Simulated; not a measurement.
Reactions of CH₈AlNSi₂ (`[SiH3][SiH2][N]1[CH2][AlH]1`).

Gas-phase electronic energies from the program, PBE0-D4/def2-TZVP geometries. CBS: MP2 limit from def2 TZ/QZ plus the TZ coupled-cluster correction, frozen cores. This one scheme is used for every species. Elements past krypton have def2 core potentials. For Mg, Te outer-core shells are correlated without core-valence functions, which leaves a few kJ/mol of doubt a bond. Each species was taken in one conformer, which may not be the lowest.

| reaction | CCSD(T)/CBS(def2) (kcal/mol) |
| --- | --- |
| `[SiH3][SiH2][N]1[CH2][AlH]1` + CH₃OH → `CO[SiH2][SiH3]` + `[CH2]1[NH][AlH]1` | ? |
| `[SiH3][SiH2][N]1[CH2][AlH]1` + `O[SiH2]S` → `O[SiH2]S[SiH3]` + `[SiH3][N]1[CH2][AlH]1` | ? |
| `[SiH3][SiH2][N]1[CH2][AlH]1` + silanol → `[SiH3]O[SiH2][SiH3]` + `[CH2]1[NH][AlH]1` | ? |
| `[SiH3][SiH2][N]1[CH2][AlH]1` + H₂ → disilane + `[CH2]1[NH][AlH]1` | 11.5 |
| `[SiH3][SiH2][N]1[CH2][AlH]1` + `CC=C=N` → `CC([SiH3])=C=N` + `[SiH3][N]1[CH2][AlH]1` | -4.7 |
| `[SiH3][SiH2][N]1[CH2][AlH]1` + `C[O][AlH][NH2]` → `[NH2][AlH][O][SiH2][SiH3]` + `C[N]1[CH2][AlH]1` | -19.0 |
| `[SiH3][SiH2][N]1[CH2][AlH]1` + `CSS` → `CSS[SiH2][SiH3]` + `[CH2]1[NH][AlH]1` | 1.5 |
| `[SiH3][SiH2][N]1[CH2][AlH]1` + `[NH2][Mg][OH]` → `[NH2][Mg][O][SiH3]` + `[SiH3][N]1[CH2][AlH]1` | -30.1 |
| `[SiH3][SiH2][N]1[CH2][AlH]1` + `CC[TeH]` → `CC[Te][SiH3]` + `[SiH3][N]1[CH2][AlH]1` | -14.7 |
| `[SiH3][SiH2][N]1[CH2][AlH]1` + `O[SiH2]F` → `F[SiH2]O[SiH2][SiH3]` + `[CH2]1[NH][AlH]1` | -6.6 |

Question: Fill in the missing values. (Estimate.)

Answer: the program gave: `[SiH3][SiH2][N]1[CH2][AlH]1` + CH₃OH → `CO[SiH2][SiH3]` + `[CH2]1[NH][AlH]1`: -3.2 kcal/mol; `[SiH3][SiH2][N]1[CH2][AlH]1` + `O[SiH2]S` → `O[SiH2]S[SiH3]` + `[SiH3][N]1[CH2][AlH]1`: -15.0 kcal/mol; `[SiH3][SiH2][N]1[CH2][AlH]1` + silanol → `[SiH3]O[SiH2][SiH3]` + `[CH2]1[NH][AlH]1`: -7.0 kcal/mol.

Largest T1 diagnostic: 0.015, for `C[N]1[CH2][AlH]1`.

Wall times of runs on species here (2 to 13 atoms): PBE0-D4/def2-TZVP relaxation (24 runs), 0.15 s to 3.1 min each; PBE0-D4/def2-TZVP vibrational analysis (18 runs), 0.15 s to 5.2 min each. They ran on 2 to 4 threads of various AMD EPYC, Arm Neoverse and Intel Xeon processors (where recorded). Some hosts were shared with other jobs. The program was a development build.
